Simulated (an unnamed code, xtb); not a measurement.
One start, two levels: [TeO3F]−, start shape: trigonal monopyramidal, F at the apex.

```xyz
5

Te    -0.1219    -0.2584    -0.2720
F      0.4876     1.0337     1.0880
O     -0.2199     1.1079    -1.5261
O     -1.6002    -0.6645     0.7763
O      1.4544    -1.2187    -0.0662
```
Charge -1, spin multiplicity 1.

With GFN2-xTB as run in xtb 6.7.1 the first stationary point (minimum) lies 18.1 kcal/mol below the start; the intended bonds are there, in a shape that is four-coordinate with largest angles of 116° and 116°; point group C3v.

Question: What does PBE0-D3(BJ)/def2-TZVPD with def2 ECPs, restricted in the unnamed code give from the same start?

Answer: The same connectivity: the first stationary point (minimum) lies 20.2 kcal/mol below the start; the intended bonds are there, in a shape that is four-coordinate with largest angles of 116° and 116°; point group C3v.
Distances (Å): Te1–F2 1.912, Te1–O3 1.789, Te1–O4 1.789, Te1–O5 1.789; angles (°): F2–Te1–O3 101.6, F2–Te1–O4 101.6, F2–Te1–O5 101.6, O3–Te1–O4 116.1, O3–Te1–O5 116.1, O4–Te1–O5 116.1.  Bonds are judged by distance (1.2 times the sum of covalent radii, 1.32 for bridging hydrogen, 1.5 where pieces are held stiffly; atoms across a flat four-ring of two O, N, S or halogen bridges, and doubly bridged s-block atoms, are not joined).
